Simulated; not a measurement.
Computed with an electronic-structure code on PBE0-D4/def2-TZVP structures; ΔE is electronic, products minus reactants. CCSD(T)/CBS is the MP2 limit (def2-TZVPP, def2-QZVPP) plus CCSD(T) − MP2 in def2-TZVPP, frozen cores. DFT in def2-TZVPP. def2 core potentials past Kr. For Br, In outer-core shells are correlated without core-valence functions, which leaves a few kJ/mol of doubt a bond. Scalar relativity is left out up to krypton.

`C[CH](F)[InH2]` + HBr → `[Br][InH2]` + `CCF`  (ligand exchange at the In–C bond)

```csv
level,ΔE (eV)
LDA (SPW92),-1.89
PBE-D4,-1.93
r2SCAN-D4,-2.06
B97M-V,-2.07
PBE,-1.97
PBE0,-2.08
BHLYP,-2.22
SCS-MP2/def2-QZVPP,-2.07
```

(1) What does CCSD(T)/CBS give? (Best estimate.)

(2) What do rigid-rotor, harmonic-oscillator terms from PBE0-D4/def2-TZVP frequencies (298.15 K, 1 bar) make of the CCSD(T)/CBS value? (An estimate is asked.)

Largest T1 diagnostic among the species: 0.013.

Answers

(1) Computed: -2.04 eV. The listed levels differ from it by 0.15, 0.11, -0.02, -0.03, 0.07, -0.04, -0.18, -0.03 eV.

(2) The calculation gave: ΔZPE = +0.17 eV, ΔH = -1.90 eV, ΔS = 1 J/(mol·K), ΔG = -1.90 eV.

In def2-TZVPP, CCSD(T) changes the Hartree–Fock value by +0.43 eV (the triples alone add +0.05 eV) and MP2 changes it by +0.38 eV. From BLYP to BHLYP (50 % exact exchange), in def2-TZVPP and without D4, ΔE moves by −0.22 eV.

CCSD(T)/CBS has its own doubt, a few kJ/mol and more with outer-core shells, so smaller differences from it don't rank the levels.

Wall-clock times of runs on species here (2 to 10 atoms): PBE-D4/def2-TZVPP single point (4 runs), 0.55 to 4 s each; B97M-V/def2-TZVPP single point (4 runs), 1.4 to 17 s each; PBE0-D4/def2-TZVP relaxation (4 runs), 2.5 to 98 s each; PBE0-D4/def2-TZVP vibrational analysis (4 runs), 3.5 s to 3.6 min each. They ran on 2 to 4 threads of various AMD EPYC, Arm Neoverse and Intel Xeon processors (where recorded). Some hosts were shared, so the times are rough. The program was a development build.
